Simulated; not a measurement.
## Molecular dynamics of H8N2Si2

input.yaml

```yaml
crystal:
  periodic: [false, false, false]
  atoms:
    - { symbol: Si, position_ang: [-0.126151, -0.05898, -0.063362] }
    - { symbol: H, position_ang: [-0.159696, -0.361092, 1.41835] }
    - { symbol: Si, position_ang: [2.134932, 0.024599, -0.735916] }
    - { symbol: H, position_ang: [2.878536, -1.166665, -0.194102] }
    - { symbol: H, position_ang: [2.277318, -0.007417, -2.233679] }
    - { symbol: H, position_ang: [2.85657, 1.254885, -0.248718] }
    - { symbol: "N", position_ang: [-0.825198, 1.437777, -0.617743] }
    - { symbol: H, position_ang: [-1.797375, 1.630821, -0.368849] }
    - { symbol: H, position_ang: [-0.266065, 2.290135, -0.585367] }
    - { symbol: "N", position_ang: [-1.111785, -1.336377, -0.725397] }
    - { symbol: H, position_ang: [-1.125853, -2.231149, -0.235432] }
    - { symbol: H, position_ang: [-1.125134, -1.476536, -1.736584] }
basis:
  gaussian: { orbitals: "6-31G*" }
hamiltonian:
  xc: pbe
  dispersion: d4
md:
  timestep: 0.25
  n_steps: 150
  ensemble: nve
  temperature: 300.0
  initial_velocities: maxwell_boltzmann
  seed: 962870
```

Command:

```bash
$ dft run input.yaml --threads 1 --pin off --max-ram 2048MiB --backend cpu --events-out ev --progress --plain --runs-dir out
```

It starts from a relaxed structure.

Output, in part (one step line in 6, the closing report, with atoms numbered from 0):

```
md step     0: t =     0.00 fs  T =   300.0 K  F+E_penalty+E_count = -18853.68938722 eV  E_kin = 0.387780 eV  conserved = -18853.30160722 eV  (28 SCF iters)
md step     6: t =     1.50 fs  T =   268.7 K  F+E_penalty+E_count = -18853.64870292 eV  E_kin = 0.347258 eV  conserved = -18853.30144530 eV  (31 SCF iters)
md step    12: t =     3.00 fs  T =   225.3 K  F+E_penalty+E_count = -18853.59258491 eV  E_kin = 0.291245 eV  conserved = -18853.30133958 eV  (31 SCF iters)
md step    18: t =     4.50 fs  T =   211.3 K  F+E_penalty+E_count = -18853.57451178 eV  E_kin = 0.273079 eV  conserved = -18853.30143319 eV  (30 SCF iters)
md step    24: t =     6.00 fs  T =   198.9 K  F+E_penalty+E_count = -18853.55853579 eV  E_kin = 0.257113 eV  conserved = -18853.30142317 eV  (31 SCF iters)
md step    30: t =     7.50 fs  T =   191.1 K  F+E_penalty+E_count = -18853.54837220 eV  E_kin = 0.246983 eV  conserved = -18853.30138911 eV  (31 SCF iters)
md step    36: t =     9.00 fs  T =   191.3 K  F+E_penalty+E_count = -18853.54886613 eV  E_kin = 0.247315 eV  conserved = -18853.30155102 eV  (31 SCF iters)
md step    42: t =    10.50 fs  T =   150.4 K  F+E_penalty+E_count = -18853.49580397 eV  E_kin = 0.194362 eV  conserved = -18853.30144216 eV  (31 SCF iters)
md step    48: t =    12.00 fs  T =   105.9 K  F+E_penalty+E_count = -18853.43812285 eV  E_kin = 0.136845 eV  conserved = -18853.30127754 eV  (23 SCF iters)
md step    54: t =    13.50 fs  T =   116.9 K  F+E_penalty+E_count = -18853.45247240 eV  E_kin = 0.151070 eV  conserved = -18853.30140243 eV  (31 SCF iters)
md step    60: t =    15.00 fs  T =   140.8 K  F+E_penalty+E_count = -18853.48353605 eV  E_kin = 0.182007 eV  conserved = -18853.30152876 eV  (31 SCF iters)
md step    66: t =    16.50 fs  T =   132.7 K  F+E_penalty+E_count = -18853.47293572 eV  E_kin = 0.171516 eV  conserved = -18853.30141969 eV  (23 SCF iters)
md step    72: t =    18.00 fs  T =   122.3 K  F+E_penalty+E_count = -18853.45958034 eV  E_kin = 0.158145 eV  conserved = -18853.30143554 eV  (23 SCF iters)
md step    78: t =    19.50 fs  T =   110.0 K  F+E_penalty+E_count = -18853.44358410 eV  E_kin = 0.142164 eV  conserved = -18853.30142001 eV  (23 SCF iters)
md step    84: t =    21.00 fs  T =   102.4 K  F+E_penalty+E_count = -18853.43373241 eV  E_kin = 0.132393 eV  conserved = -18853.30133915 eV  (23 SCF iters)
md step    90: t =    22.50 fs  T =   125.1 K  F+E_penalty+E_count = -18853.46316998 eV  E_kin = 0.161749 eV  conserved = -18853.30142060 eV  (23 SCF iters)
md step    96: t =    24.00 fs  T =   147.8 K  F+E_penalty+E_count = -18853.49252587 eV  E_kin = 0.190993 eV  conserved = -18853.30153311 eV  (31 SCF iters)
md step   102: t =    25.50 fs  T =   130.8 K  F+E_penalty+E_count = -18853.47059412 eV  E_kin = 0.169131 eV  conserved = -18853.30146274 eV  (23 SCF iters)
md step   108: t =    27.00 fs  T =   100.8 K  F+E_penalty+E_count = -18853.43166969 eV  E_kin = 0.130294 eV  conserved = -18853.30137616 eV  (23 SCF iters)
md step   114: t =    28.50 fs  T =    91.8 K  F+E_penalty+E_count = -18853.42011013 eV  E_kin = 0.118709 eV  conserved = -18853.30140073 eV  (23 SCF iters)
md step   120: t =    30.00 fs  T =    99.9 K  F+E_penalty+E_count = -18853.43047882 eV  E_kin = 0.129073 eV  conserved = -18853.30140628 eV  (23 SCF iters)
md step   126: t =    31.50 fs  T =   117.2 K  F+E_penalty+E_count = -18853.45295044 eV  E_kin = 0.151484 eV  conserved = -18853.30146652 eV  (23 SCF iters)
md step   132: t =    33.00 fs  T =   120.4 K  F+E_penalty+E_count = -18853.45711998 eV  E_kin = 0.155629 eV  conserved = -18853.30149143 eV  (31 SCF iters)
md step   138: t =    34.50 fs  T =   100.2 K  F+E_penalty+E_count = -18853.43087704 eV  E_kin = 0.129466 eV  conserved = -18853.30141119 eV  (31 SCF iters)
md step   144: t =    36.00 fs  T =    88.1 K  F+E_penalty+E_count = -18853.41516079 eV  E_kin = 0.113825 eV  conserved = -18853.30133558 eV  (23 SCF iters)
md step   150: t =    37.50 fs  T =   110.2 K  F+E_penalty+E_count = -18853.44381141 eV  E_kin = 0.142398 eV  conserved = -18853.30141341 eV  (29 SCF iters)
Total energy: -18853.44385090 eV, -692.8512821973 hartree
Atom 0 at    -0.109722    -0.063463    -0.036247 Å, force     0.801989     0.298237     1.033786 eV/Å
Atom 1 at    -0.033757    -0.429828     1.513086 Å, force    -0.163660     0.332737    -0.968065 eV/Å
Atom 2 at     2.195119     0.012031    -0.739352 Å, force    -0.431140     0.233077    -0.114252 eV/Å
Atom 3 at     2.997911    -1.120185    -0.187960 Å, force     0.029102    -0.207276     0.096420 eV/Å
Atom 4 at     2.370447    -0.011353    -2.238498 Å, force    -0.071442    -0.029597     0.059673 eV/Å
Atom 5 at     2.876758     1.261446    -0.267110 Å, force     0.047059     0.133293     0.061505 eV/Å
Atom 6 at    -0.910540     1.351505    -0.648231 Å, force     0.832947     0.361238     0.158410 eV/Å
Atom 7 at    -1.913819     1.326125    -0.791345 Å, force    -0.261302     0.092192     0.232547 eV/Å
Atom 8 at    -0.533846     2.282669    -0.467734 Å, force    -0.211120     0.006268    -0.126888 eV/Å
Atom 9 at    -1.164311    -1.220694    -0.709172 Å, force    -0.500428    -1.003954     0.070022 eV/Å
Atom 10 at    -1.055073    -2.209451    -0.524801 Å, force     0.029422    -0.369824     0.262538 eV/Å
Atom 11 at    -1.389218    -1.100075    -1.681556 Å, force    -0.101428     0.153610    -0.765695 eV/Å
Dipole moment:    -0.341622    -0.003460    -0.152486 e Å
```

All steps were run. The conserved energy stayed within 0.028 meV per atom of its start (net change 0.016 meV per atom), so the integration is sound. A run of 0.037 ps of so small a system gives no equilibrium averages.

The same pairs are bonded in the first frame and the last. Pairs count as bonded within 1.25 times the sum of covalent radii (0.12 Å more for H–H).

Last frame:

```xyz
12
Properties=species:S:1:pos:R:3
Si -0.110 -0.064 -0.036
H -0.034 -0.430 1.513
Si 2.195 0.012 -0.739
H 2.998 -1.120 -0.188
H 2.370 -0.011 -2.239
H 2.877 1.261 -0.267
N -0.910 1.351 -0.648
H -1.914 1.326 -0.791
H -0.534 2.283 -0.468
N -1.164 -1.221 -0.709
H -1.055 -2.209 -0.525
H -1.389 -1.100 -1.682
```

The run took 6.8 min on 1 thread of Arm Neoverse V2, with other jobs on the host, peak memory 0.12 GiB.
